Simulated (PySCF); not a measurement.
Compound: C4H7GaGe.
SMILES with atom numbers: `[CH:1]#[C:2][GaH:3]/[CH:4]=[CH:5]\[GeH3:6]` (hydrogens: H7 on C1; H8 on Ga3; H9 on C4; H10 on C5; H11, H12, H13 on Ge6)

Computed by this run: PBE0-D3(BJ)/def2-SVP geometry optimisation, gas phase (PySCF); density fitting, grid level 1; the optimiser is geomeTRIC in internal coordinates, started from a GFN2-xTB structure.

At the end of the run (lengths in Å): Ga3–C4 1.953, Ge6–H12 1.541, C2–Ga3 1.922, Ge6–H11 1.541, Ge6–H13 1.536, C1–H7 1.076, C4=C5 1.347, C4–C5–Ge6 128.4°, C1–C2–Ga3 178.9°, C2–Ga3–C4 114.7°, Ga3–C4–C5 129.1°, C2–Ga3–C4–C5 -178°, Ga3–C4–C5–Ge6 2°, H9–C4–Ga3–C2 3°, H8–Ga3–C4–C5 3°.

Problem. These geometries were met on the way; a selection of coordinates is given. Order them by energy above the end point, lowest first.
A. Ga3–C4 2.011, Ge6–H12 1.496, C2–Ga3 1.967, Ge6–H11 1.497, Ge6–H13 1.496, C1–H7 1.056, C4=C5 1.332, C4–C5–Ge6 125.5°, C1–C2–Ga3 178.7°, C2–Ga3–C4 115.2°, Ga3–C4–C5 128.5°, C2–Ga3–C4–C5 -169°, Ga3–C4–C5–Ge6 0°, H9–C4–Ga3–C2 10°, H8–Ga3–C4–C5 13°
B. Ga3–C4 1.940, Ge6–H12 1.552, C2–Ga3 1.911, Ge6–H11 1.552, Ge6–H13 1.548, C1–H7 1.078, C4=C5 1.349, C4–C5–Ge6 127.3°, C1–C2–Ga3 177.3°, C2–Ga3–C4 115.8°, Ga3–C4–C5 128.2°, C2–Ga3–C4–C5 -167°, Ga3–C4–C5–Ge6 6°, H9–C4–Ga3–C2 16°, H8–Ga3–C4–C5 16°
C. Ga3–C4 1.954, Ge6–H12 1.541, C2–Ga3 1.922, Ge6–H11 1.541, Ge6–H13 1.537, C1–H7 1.076, C4=C5 1.347, C4–C5–Ge6 127.9°, C1–C2–Ga3 178.4°, C2–Ga3–C4 115.3°, Ga3–C4–C5 128.9°, C2–Ga3–C4–C5 -167°, Ga3–C4–C5–Ge6 2°, H9–C4–Ga3–C2 13°, H8–Ga3–C4–C5 15°

Solution. C (0.003 eV), B (0.015 eV), A (0.130 eV).

| step | E above end (eV) | rms distance from the end, all atoms (Å) | largest force (eV/Å) | rms shift of all bonds from the end (Å) |
| --- | --- | --- | --- | --- |
| 5 | 0.003 | 0.160 | 0.044 | 0.000 |
| 1 | 0.015 | 0.211 | 0.332 | 0.008 |
| 0 | 0.130 | 0.143 | 1.844 | 0.032 |

Rows stand in the order of the answer.

Timing: the PBE0-D3(BJ)/def2-SVP geometry optimisation behind this (13 atoms in its input) took 3.1 min of wall time on one thread of Arm Neoverse N1, with a peak memory of 0.7 GiB. The host was shared with other jobs, which can slow a run.
